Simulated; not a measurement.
Neutral curium, 96 electrons, occupied as [Rn] 5f7 7s2 7d1 (not the ground configuration).

All-electron calculation, non-relativistic Kohn-Sham, PBEsol, spin-polarised, spherical densities, point nucleus; open shells are filled with parallel spins first (spin-orbit coupling, left out, can overturn this in heavy ions); relativity is left out, which matters for an element this heavy. Program: a radial shooting solver on a logarithmic mesh with Libxc functionals.

Energy parts (hartree):
| part | energy |
|---|---|
| total | -28391.5202 |
| kinetic | 28385.5762 |
| electron-nucleus | -67336.1306 |
| Hartree | 11020.2448 |
| exchange-correlation | -461.2106 |

Orbitals (lengths in bohr, moments of r in powers of bohr):
orbital  occ.  eigenvalue (hartree)      <r>
1s up       1             -4032.353  0.01575
1s down     1             -4032.353  0.01575
2s up       1             -705.6940  0.06581
2s down     1             -705.6902  0.06581
2p up       3             -683.8281  0.05546
2p down     3             -683.8259  0.05546
3s up       1             -180.5240   0.1633
3s down     1             -180.4806   0.1633
3p up       3             -169.7156   0.1547
3p down     3             -169.6755   0.1547
3d up       5             -149.5007   0.1338
3d down     5             -149.4708   0.1338
4s up       1             -46.71075   0.3459
4s down     1             -46.69168   0.3459
4p up       3             -41.64630   0.3445
4p down     3             -41.62612   0.3445
4d up       5             -32.17821   0.3391
4d down     5             -32.15464   0.3390
4f up       7             -18.99813   0.3226
4f down     7             -18.96282   0.3224
5s up       1             -10.47211   0.7058
5s down     1             -10.32494   0.7040
5p up       3              -8.45761   0.7330
5p down     3              -8.30420   0.7309
5d up       5              -4.90561   0.8060
5d down     5              -4.74083   0.8040
5f up       7              -0.80130    1.104
5f down     0              -0.64152    1.132
6s up       1              -1.68647    1.561
6s down     1              -1.58139    1.590
6p up       3              -1.11042    1.742
6p down     3              -1.02758    1.785
7s up       1              -0.23220    4.045
7s down     1              -0.21968    4.101
7d up       1              -0.02975    9.456

The highest occupied level is 7d up at -0.810 eV. The configuration is held as typed, so some empty levels lie below it. The electron density at the nucleus is 6.392e+05 e/bohr^3. Spin moment in Bohr magnetons: 8. The spin density at the nucleus is 0.337 e/bohr^3 (1s 0.004, 2s -0.508, 3s -1.038, 4s -0.050, 5s -4.494, 6s 6.053, 7s 0.370). Summed over all electrons, <r^2> = 191.7 bohr^2, which gives a Langevin (diamagnetic) susceptibility term of -152 x 10^-6 cm^3/mol. The density falls to 0.001 e/bohr^3 at r = 5.36 bohr. Virial ratio -V/T = 2.00021.

Run on one thread of a shared host, so times are rough (Intel(R) Xeon(R) Platinum 8375C CPU @ 2.90GHz): 0.28 s of CPU time, 0.28 s wall, 15 iterations on 2728 mesh points.
